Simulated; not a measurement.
Born–Oppenheimer molecular dynamics of BrGe2H7 (10 atoms, charge 0, multiplicity 1). It starts at the highest image of a converged band. Of that band: Neighbouring images differ by up to 1.3 eV, so the band resolves the path poorly. A vibrational analysis at the climbing image gives one clearly imaginary mode, 740i cm⁻¹: a first-order saddle point.

Level of theory: RKS B3LYP-D4/def2-SVP.

```yaml
ensemble: NVE (velocity Verlet)
time_step: 0.5 fs
steps_asked: 200
starting_velocities_drawn_for: 100 K
seed: 6992
```

First frame:

```xyz
10
Properties=species:S:1:pos:R:3
Ge -0.260 0.043 0.027
Ge -0.051 -0.015 2.861
H -1.140 -0.172 3.933
H 0.943 -1.187 2.855
H 0.666 1.342 2.942
H 1.266 0.148 0.344
H -0.700 1.356 -0.615
H -0.513 -1.294 -0.664
Br -3.094 -0.153 0.806
H -1.220 -0.068 1.532
```

Task: What does the run give?

Result: The run went to its last step.

```json
{"steps done": "200", "time covered": "100 fs", "mean temperature over the second half": "1559 K", "spread of the potential energy over the second half": "50.5 meV per atom", "mean potential energy of the second half above the start": "-150.8 meV per atom"}
```

The conserved energy stayed within 0.042 meV per atom of its start (net change 0.014 meV per atom), so the integration is sound. The kinetic energy rose, since the run started high on the potential surface and went downhill. It ends in pieces (BrGeH3 + GeH4), so much of that is their flight and rotation, not heat. A run of 0.1 ps of so small a system gives no equilibrium averages. The orbitals stay closed-shell, which can raise the energy where a bond breaks towards radicals; this wasn't checked here.

Task: What happens to the structure?

Result: Between its relaxed ends the band would form Ge1–Br9, Ge2–H10 and break Ge1–Ge2, Br9–H10. These pairs go: Ge1–Br9 2.95 → 2.10 Å, Ge2–H10 1.77 → 1.55 Å, Ge1–Ge2 2.84 → 3.96 Å, Br9–H10 2.01 → 4.08 Å. In the last frame they stand as after the step (other bonds may differ from the relaxed reactants and products). Also parted: Ge1–H10 1.79 → 3.74 Å. It ends as BrGeH3 + GeH4. Pairs count as bonded within 1.25 times the sum of covalent radii (0.12 Å more for H–H). This is one draw of velocities; another would differ in detail.

Task: How do temperature and energy run in time?

Result: 
```tsv
time (fs)	T (K)	potential energy less start (eV)	conserved less start (meV/atom)
0	100	0.000	0.00
5	59	0.043	0.03
10	47	0.055	0.03
15	89	0.011	0.00
20	86	0.015	0.03
25	110	-0.010	0.03
30	151	-0.052	0.01
35	187	-0.090	0.04
40	297	-0.204	0.02
45	419	-0.330	0.01
50	534	-0.448	0.04
55	759	-0.681	0.02
60	1022	-0.954	0.01
65	1300	-1.241	0.03
70	1607	-1.559	0.00
75	1830	-1.789	0.01
80	1994	-1.958	0.02
85	2090	-2.058	-0.01
90	2020	-1.985	0.01
95	1860	-1.820	0.02
100	1708	-1.662	0.01
```

Time of the run: 9.6 min on 4 threads of Arm Neoverse V1 (shared host), peak memory 0.4 GiB.
